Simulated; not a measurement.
The astatine ion At14+, 71 electrons, occupied as [Xe] 4f14 5d3 (the NIST ground configuration).

All-electron calculation, Dirac Kohn-Sham, PBE, spin-unpolarised, spherical densities, finite nucleus; open shells fill j = l - 1/2 first; Fermi nuclear charge, rms radius 5.5391 fm. Program: a radial shooting solver on a logarithmic mesh with Libxc functionals.

Energy parts (hartree):
| part | energy |
|---|---|
| total | -22858.3248 |
| kinetic | 26960.1618 |
| electron-nucleus | -57439.1317 |
| Hartree | 8026.3375 |
| exchange-correlation | -405.6924 |

Orbitals (lengths in bohr, moments of r in powers of bohr):
| orbital | occ. | eigenvalue (hartree) | <r^4> | <r> |
|---|---|---|---|---|
| 1s1/2 | 2 | -3525.785 | 2.957e-07 | 0.01529 |
| 2s1/2 | 2 | -646.7535 | 0.00004169 | 0.06359 |
| 2p1/2 | 2 | -622.6816 | 0.00002433 | 0.05196 |
| 2p3/2 | 4 | -527.1366 | 0.00004100 | 0.06125 |
| 3s1/2 | 2 | -165.1335 | 0.001494 | 0.1653 |
| 3p1/2 | 2 | -154.1590 | 0.001285 | 0.1559 |
| 3p3/2 | 4 | -132.6060 | 0.001883 | 0.1728 |
| 3d3/2 | 4 | -114.6318 | 0.001219 | 0.1497 |
| 3d5/2 | 6 | -110.0963 | 0.001365 | 0.1548 |
| 4s1/2 | 2 | -46.21538 | 0.03173 | 0.3626 |
| 4p1/2 | 2 | -41.38099 | 0.03301 | 0.3626 |
| 4p3/2 | 4 | -35.97829 | 0.04712 | 0.3973 |
| 4d3/2 | 4 | -28.11124 | 0.05217 | 0.3984 |
| 4d5/2 | 6 | -27.09971 | 0.05778 | 0.4092 |
| 4f5/2 | 6 | -16.83660 | 0.07225 | 0.4098 |
| 4f7/2 | 8 | -16.59302 | 0.07596 | 0.4154 |
| 5s1/2 | 2 | -15.96002 | 0.5843 | 0.7631 |
| 5p1/2 | 2 | -14.15106 | 0.7041 | 0.7958 |
| 5p3/2 | 4 | -12.89575 | 0.9595 | 0.8617 |
| 5d3/2 | 3 | -10.13739 | 1.477 | 0.9512 |
| 5d5/2 | 0 | -9.93074 | 1.599 | 0.9709 |

The highest occupied level is 5d3/2 at -275.85 eV. Summed over all electrons, <r^2> = 15.67 bohr^2, which gives a Langevin (diamagnetic) susceptibility term of -12.4 x 10^-6 cm^3/mol. The density falls to 0.001 e/bohr^3 at r = 2.06 bohr. The electron density at the nucleus is 3.503e+06 e/bohr^3.

Timing: the calculation behind this took 0.14 s of wall time on one thread (processor not recorded).
